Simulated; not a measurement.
Values are calculated unless marked as measured or tabulated.
The neptunium ion Np24+, 69 electrons, occupied as [Xe] 4f13 6s2 (not the ground configuration).

Level of theory: scalar-relativistic Kohn-Sham, PBE, spin-unpolarised, spherical densities, finite nucleus; Fermi nuclear charge, rms radius 5.7436 fm (a radial shooting solver on a logarithmic mesh with Libxc functionals).

Energy parts (Ry):
| part | energy |
|---|---|
| total | -57015.2221 |
| kinetic | 67359.5135 |
| electron-nucleus | -141381.0880 |
| Hartree | 17916.5275 |
| exchange-correlation | -910.1752 |

Orbitals (lengths in bohr, moments of r in powers of bohr; <r^-3> diverges for s and p1/2):
| orbital | occ. | eigenvalue (Ry) | <r^-3> | <r^2> | <1/r> |
|---|---|---|---|---|---|
| 1s | 2 | -8795.167 | - | 0.0002541 | 125.0 |
| 2s | 2 | -1689.896 | - | 0.003788 | 29.47 |
| 2p | 6 | -1407.827 | 49740 | 0.003404 | 24.49 |
| 3s | 2 | -462.7894 | - | 0.02422 | 10.87 |
| 3p | 6 | -384.6004 | 12140 | 0.02605 | 9.469 |
| 3d | 10 | -317.8157 | 1338 | 0.02169 | 8.776 |
| 4s | 2 | -151.6195 | - | 0.1102 | 4.782 |
| 4p | 6 | -125.8154 | 3280 | 0.1280 | 4.210 |
| 4d | 10 | -100.2938 | 333.5 | 0.1377 | 3.821 |
| 4f | 13 | -73.60189 | 76.48 | 0.1312 | 3.503 |
| 5s | 2 | -64.52670 | - | 0.4215 | 2.306 |
| 5p | 6 | -55.51863 | 967.5 | 0.5038 | 2.053 |
| 5d | 0 | -45.88028 | 94.28 | 0.6011 | 1.835 |
| 6s | 2 | -35.50098 | - | 1.247 | 1.320 |
| 6p | 0 | -31.58923 | 399.0 | 1.472 | 1.200 |

The highest occupied level is 6s at -483.02 eV. The configuration is held as typed, so some empty levels lie below it. The density falls to 0.001 e/bohr^3 at r = 1.98 bohr. Summed over all electrons, <r^2> = 10.88 bohr^2, which gives a Langevin (diamagnetic) susceptibility term of -8.62 x 10^-6 cm^3/mol.

The run behind this took 0.19 s (wall time) on one thread (processor not recorded).
